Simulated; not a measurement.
CH6OSSn can be A, `SC[O][SnH3]`, or B, `[CH3][SnH]([OH])[SH]`.

Gas-phase electronic energies from the program, PBE0-D4/def2-TZVP geometries. CCSD(T)/CBS is the MP2 limit (def2-TZVPP, def2-QZVPP) plus CCSD(T) − MP2 in def2-TZVPP, frozen cores. DFT in def2-TZVPP. B3LYP here is the variant with VWN-RPA as its local correlation; programs differ in this. Elements past krypton have def2 core potentials. For Sn outer-core shells are correlated without core-valence functions, which leaves a few kJ/mol of doubt a bond. One conformer a species, not always the lowest.

(1) Which isomer does CCSD(T)/CBS put lower? Give the gap. (Best estimate.)

(2) Give E(B) − E(A) in kcal/mol with ωB97M-V, CCSD(T)/def2-TZVPP, PBE0-D4, HF/def2-TZVPP, B3LYP-D4, PBE-D4, B2PLYP. (Estimate.)

Largest T1 diagnostic: 0.014.

## Answers

(1) The calculation gave: B, by 47.2 kcal/mol.

(2) Computed: ωB97M-V -43.8, CCSD(T)/def2-TZVPP -44.9, PBE0-D4 -43.7, HF/def2-TZVPP -44.2, B3LYP-D4 -43.3, PBE-D4 -42.7, B2PLYP -45.4. None reverses the order clearly.

The D4 term adds +0.9 kcal/mol with B3LYP and +0.4 kcal/mol with PBE0; it sums over pairs of atoms, weighted by their polarisabilities, and B3LYP, whose exchange is more repulsive, gets the larger term. From PBE to PBE0 (25 % exact exchange), in def2-TZVPP and without D4, E(B) − E(A) moves by −0.9 kcal/mol.

Wall times of runs on species here (10 atoms): PBE-D4/def2-TZVPP single point (2 runs), 2.5 to 4.1 s each; B97M-V/def2-TZVPP single point, 8 s; MP2/def2-QZVPP single point (2 runs), 19 to 29 s each; PBE0-D4/def2-TZVP vibrational analysis, 3.1 min. They ran on 4 threads of Arm Neoverse V1 or Intel Xeon Platinum 8259CL. The hosts were shared, and the program was a development build.
